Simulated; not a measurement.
Abridged output of a molecular run:

```
Functional definition: HF
2652 factors; integrals over basis functions are off by at most 1.4e-3 eV
mean field evaluation 1: about -74865.7530 eV, gradient 7.8e1 eV
mean field evaluation 2: about -74866.1935 eV, gradient 7.8e1 eV
mean field evaluation 4: about -74875.7357 eV, gradient 1.5e1 eV
mean field evaluation 8: about -74876.2050 eV, gradient 1.1e0 eV
mean field evaluation 16: about -74876.2109 eV, gradient 2.6e-6 eV
mean field -74876.21085090 eV, -2751.6499958518 hartree, gradient 2.5e-6 eV, S^2 0.000000; 0 other end points of the search recorded, 0 dependent functions left out
27 core orbitals not correlated: weight in the atoms' cores, before any rotation towards them, 1.000 or more for the frozen orbitals, at most 0.000 for the correlated occupied ones
reference -74876.21085090 eV, -2751.6499958518 hartree; 25, 25 occupied and 399, 399 virtual orbitals, 2652 factors
second order -42.26302577 eV of doubles, -0.00000000 eV of singles
cycle   1  -40.16488924 eV  change     2.1e0 eV  update   2.5e-1
cycle   2  -41.74147056 eV  change    -1.6e0 eV  update   1.8e-1
cycle   3  -42.30804151 eV  change   -5.7e-1 eV  update   5.5e-2
cycle   4  -42.33112920 eV  change   -2.3e-2 eV  update   2.3e-2
cycle   5  -42.29763144 eV  change    3.3e-2 eV  update   1.2e-2
cycle   6  -42.29263701 eV  change    5.0e-3 eV  update   5.6e-3
cycle   7  -42.29495775 eV  change   -2.3e-3 eV  update   2.7e-3
cycle   8  -42.29350387 eV  change    1.5e-3 eV  update   1.0e-3
cycle   9  -42.29311704 eV  change    3.9e-4 eV  update   4.3e-4
cycle  10  -42.29377068 eV  change   -6.5e-4 eV  update   1.7e-4
cycle  11  -42.29386301 eV  change   -9.2e-5 eV  update   7.4e-5
cycle  12  -42.29373268 eV  change    1.3e-4 eV  update   4.0e-5
cycle  13  -42.29373025 eV  change    2.4e-6 eV  update   2.5e-5
perturbative correction -1.86331977 eV, -0.0684757386 hartree
Total energy: -74920.36790092 eV, -2753.2727375094 hartree
```

Its atoms:

Cartesian coordinates in Å:
```
C 1.2686 2.0904 1.8086
S -0.3994 1.8867 1.1613
C -1.1982 1.0931 2.5663
Cu -0.2442 0.3611 -0.3676
N -0.0456 -0.9654 -1.6325
Si -0.7933 -0.7762 -3.1508
Si 0.7507 -2.3616 -1.0751
H 1.2411 2.7659 2.6642
H 1.8675 2.5359 1.0154
H 1.6978 1.1303 2.0917
H -2.2229 0.8728 2.2698
H -1.2063 1.7829 3.4109
H -0.6904 0.1673 2.8331
H -2.2117 -1.2542 -3.1976
H -0.8360 0.6616 -3.5559
H -0.0636 -1.5276 -4.2186
H 1.6179 -2.9806 -2.1240
H -0.1612 -3.4479 -0.5927
H 1.6292 -2.0344 0.0936
```

Task: Which basis set was used?
A. cc-pV(D+d)Z
B. def2-SVPD
C. def2-TZVPP
D. def2-TZVPPD

Result: C. It gives 451 functions.

Task: Write the keys of the input that set method, charge and spin (a neutral closed shell needs none for the last two).

Result: 
```yaml
correlation: {method: ccsd_t, frozen_orbitals: {C: 1, Cu: 9, H: 0, "N": 1, S: 5, Si: 5}}
```
